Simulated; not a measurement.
Molecule: C2Si, net charge 0, singlet state. SMILES: [C]1[C][Si]1
Geometry: optimised at B3LYP-D3(BJ)/def2-TZVP.

Parts of the frozen-core correlation energy in STO-3G (hartree). Frozen orbitals: 7; correlated occupied orbitals by spin: 6 and 6; virtual: 6 and 6.

In the largest basis the Hartree-Fock reference is not the lowest determinant (it is unstable), so HF and MP2 rows are strained. 

| term | value |
|---|---|
| reference (HF) | -360.16416 |
| MP2 opposite-spin | -0.13429 |
| MP2 same-spin | -0.04547 |
| CCSD correlation | -0.19434 |
| (T) | -0.01062 |
| FCI minus CCSD(T) | -0.00384 |
| T1 diagnostic | 0.036 |
| largest doubles amplitude | 0.101 |
